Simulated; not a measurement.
Someone meant to run B3LYP/def2-SV(P) on C3H9Sb, singlet, at a GFN2-xTB geometry (core potentials on Sb).

Here is a job for the program.
Input:
```yaml
crystal:
  periodic: [true, true, true]
  atoms:
    - {symbol: Sb, position_ang: [-0.00673821, 0.00740301, 0.43142423]}
    - {symbol: C, position_ang: [0.19254380, -1.82326529, -0.71473966]}
    - {symbol: H, position_ang: [1.11761127, -2.32368584, -0.45225624]}
    - {symbol: H, position_ang: [0.19814442, -1.59192199, -1.77443677]}
    - {symbol: H, position_ang: [-0.63697105, -2.48620389, -0.49681510]}
    - {symbol: C, position_ang: [1.48921748, 1.04940145, -0.74378095]}
    - {symbol: H, position_ang: [2.47603995, 0.67127683, -0.50237513]}
    - {symbol: H, position_ang: [1.45823690, 2.11023739, -0.52301994]}
    - {symbol: H, position_ang: [1.29510059, 0.89708791, -1.80001401]}
    - {symbol: C, position_ang: [-1.64668376, 0.73532555, -0.78736976]}
    - {symbol: H, position_ang: [-2.55198411, 0.18722995, -0.55265593]}
    - {symbol: H, position_ang: [-1.40872327, 0.60197337, -1.83717977]}
    - {symbol: H, position_ang: [-1.81427087, 1.78768245, -0.58854042]}
basis:
  gaussian:
    orbitals: def2-SV_P_.json
hamiltonian:
  xc: b3lyp
```
The basis file holds def2-SV(P) in the JSON format of the Basis Set Exchange.

Output, abridged:

```
Error: YAML parse error: error: line 2 column 3: crystal: missing field `lattice` (a structure is typed as `lattice` and `atoms`, a molecule's as `atoms` in Å alone, or read from a run's directory, `checkpoint`)
 --> <input>:2:3
  |
1 | crystal:
2 |   periodic: [true, true, true]
  |   ^ crystal: missing field `lattice` (a structure is typed as `lattice` and `atoms`, a molecule's as `atoms` in Å alone, or read from a run's directory, `checkpoint`)
3 |   atoms:
4 |     - {symbol: Sb, position_ang: [-0.00673821, 0.00740301, 0.431424…
  |
```

Problem. What went wrong, and how is it mended?

Solution. periodic was left true beside a Gaussian basis. The program stops before any SCF cycle: `Error: YAML parse error: error: line 2 column 3: crystal: missing field 'lattice' (a structure is typed as 'lattice' and 'atoms', a molecule's as 'atoms' in Å alone, or read from a run's directory, 'checkpoint')`. Mend: periodic: [false, false, false].
```diff
 crystal:
-  periodic: [true, true, true]
+  periodic: [false, false, false]
   atoms:
```
The mended run converges to -359.94515 Eh.
